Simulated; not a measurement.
Reactions of `[GeH3][SiH2][GeH2][GeH3]`.

Gas-phase electronic energies from the program, PBE0-D4/def2-TZVP geometries. CBS: MP2 limit from def2 TZ/QZ plus the TZ coupled-cluster correction, frozen cores. This one scheme is used for every species. For Br, Ge outer-core shells are correlated without core-valence functions, which leaves a few kJ/mol of doubt a bond. Scalar relativity is left out up to krypton. One conformer a species, not always the lowest. Close contacts that the SMILES don't draw, and that count in the energies: H···Al 2.01 Å in `[AlH2][SiH2][SiH2][SiH3]`.

```csv
reaction,HF/CBS(def2) (eV),MP2/CBS(def2) (eV),CCSD(T)/CBS(def2) (eV)
`[GeH3][SiH2][GeH2][GeH3]` + `[AlH2][SiH2][SiH2][SiH3]` → `[SiH3][SiH2][SiH2][GeH2][SiH2][GeH3]` + `[AlH2][GeH3]`,-0.10,0.00,0.00
`[GeH3][SiH2][GeH2][GeH3]` + `[SiH3][SiH2]Br` → `[SiH3][SiH2][GeH2][SiH2][GeH3]` + `[GeH3][Br]`,0.21,0.24,0.21
2 `[GeH3][SiH2][GeH2][GeH3]` → `[GeH3][GeH2][SiH2][GeH2][GeH3]` + `[GeH3][SiH2][GeH3]`,0.02,-0.03,-0.02
`[GeH3][SiH2][GeH2][GeH3]` + `BN(C=C)[SiH2][SiH3]` → `B[N]([GeH3])C=C` + `[SiH3][SiH2][GeH2][SiH2][GeH3]`,0.46,0.37,0.35
`[GeH3][SiH2][GeH2][GeH3]` + `BN[SiH2][SiH3]` → `B[NH][GeH3]` + `[SiH3][SiH2][GeH2][SiH2][GeH3]`,0.53,0.42,0.41
`[GeH3][SiH2][GeH2][GeH3]` + CH₄ → `[CH3][GeH2][GeH3]` + `[SiH3][GeH3]`,0.34,0.52,0.52
`[GeH3][SiH2][GeH2][GeH3]` + `C=N` → `C=N[SiH2][GeH3]` + `[GeH3][GeH3]`,-0.26,-0.03,0.01
```

Largest T1 diagnostic: 0.014, for `[AlH2][SiH2][SiH2][SiH3]`.

Wall times of runs on species here (5 to 20 atoms): PBE0-D4/def2-TZVP relaxation (19 runs), 0.85 to 47 s each on 2 to 6 threads, plus one NVIDIA H100 GPU for 6 of the runs; PBE0-D4/def2-TZVP vibrational analysis (14 runs), 1.7 s to 5.2 min each on 2 to 4 threads, plus one NVIDIA H100 GPU for 2 of the runs. They ran on various AMD EPYC, Arm Neoverse and Intel Xeon processors (where recorded). Some hosts and some GPUs were shared, so the times are rough. The program was a development build.
